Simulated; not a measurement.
The aim was a calculation of water (H2O), singlet, at a GFN2-xTB geometry with HF/6-31G* in the program.

Here is a job for the program.
Input:
```yaml
crystal:
  periodic: [false, false, false]
  atoms:
    - {symbol: O, position: [0.00956971, 0.00206403, 0.11338892]}
    - {symbol: H, position_ang: [-0.05579359, 0.76362201, -0.46612807]}
    - {symbol: H, position_ang: [-0.02076411, -0.78013425, -0.44098332]}
basis:
  gaussian:
    orbitals: 6-31G*
hamiltonian:
  xc: hf
```

The log (banner, timings and long lists left out):

```
Error: invalid value for `crystal.atoms`: an atom of a molecule in open space has symbol and position_ang alone
```

Problem. Find the mistake and give the fix.

Solution. position was typed without its unit. The program stops before any SCF cycle: `Error: invalid value for 'crystal.atoms': an atom of a molecule in open space has symbol and position_ang alone`. Mend: position_ang.
```diff
   atoms:
-    - {symbol: O, position: [0.00956971, 0.00206403, 0.11338892]}
+    - {symbol: O, position_ang: [0.00956971, 0.00206403, 0.11338892]}
```
The mended run converges to -76.01033 Eh.
